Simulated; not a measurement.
Gas-phase electronic energies from the program, PBE0-D4/def2-TZVP geometries. CBS: MP2 limit from def2 TZ/QZ plus the TZ coupled-cluster correction, frozen cores. Functionals use def2-TZVPP. B3LYP here is the variant with VWN-RPA as its local correlation; programs differ in this. def2 core potentials past Kr. For Br, Sn outer-core shells are correlated without core-valence functions, which leaves a few kJ/mol of doubt a bond. Scalar relativity is left out up to krypton. One conformer a species, not always the lowest.

Reaction (redistribution): `COBBr` + `C[NH][SnH2][OH]` → `CNBBr` + `C[O][SnH2][OH]`

```tsv
level	ΔE (kJ/mol)
PBE-D4	-26.1
B3LYP-D4	-25.7
B2PLYP	-24.8
B3LYP	-26.3
SCS-MP2/def2-TZVPP	-22.7
CCSD(T)/def2-TZVPP	-22.1
HF/def2-QZVPP	-25.8
MP2/def2-QZVPP	-23.7
```

(1) What does CCSD(T)/CBS give? (Estimate.)

Largest T1 diagnostic among the species: 0.014.

Answers

(1) Computed: -25.3 kJ/mol. The listed levels differ from it by -0.8, -0.4, 0.5, -1.0, 2.6, 3.2, -0.5, 1.6 kJ/mol.

In def2-TZVPP, CCSD(T) changes the Hartree–Fock value by +3.7 kJ/mol (the triples alone add +0.6 kJ/mol) and MP2 changes it by +3.9 kJ/mol.

CCSD(T)/CBS has its own doubt, a few kJ/mol and more with outer-core shells, so smaller differences from it don't rank the levels.

Wall-clock times of runs on species here (8 to 11 atoms): PBE-D4/def2-TZVPP single point (4 runs), 1.1 to 2.8 s each; PBE0-D4/def2-TZVP vibrational analysis (2 runs), 51 to 95 s each. They ran on 2 to 4 threads of various AMD EPYC and Arm Neoverse processors (where recorded). Some hosts were shared with other jobs. The program was a development build.
